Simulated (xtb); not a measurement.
The xtb input:
```
$ xtb mol.xyz --gfn 2 --uhf 1 --vipea --json

# file mol.xyz
12

C      1.50819162    -0.73795999     0.43248046
C      0.57207632     0.36972919    -0.09477346
O     -0.13100864     0.98699105     0.97305001
C     -0.45295305    -0.16437097    -1.03736454
O     -1.70715484    -0.42723192    -0.57774833
H      2.25959940    -0.31797272     1.10030602
H      2.01077026    -1.21954514    -0.40067598
H      0.92816150    -1.48208559     0.97345271
H      1.19400709     1.11886106    -0.61749632
H      0.50509671     1.28814348     1.62799971
H     -0.16818726    -0.71204669    -1.91491081
H     -1.78802916     0.04218330     0.26685666
```

Task: What is the computed vertical ionisation energy (with the method's empirical shift) (GFN2-xTB (xtb 6.7.1))?

Result: 6.78 eV

Task: Estimate the vertical electron affinity (with the method's empirical shift) that GFN2-xTB returns for this input.

Result: -1.61 eV
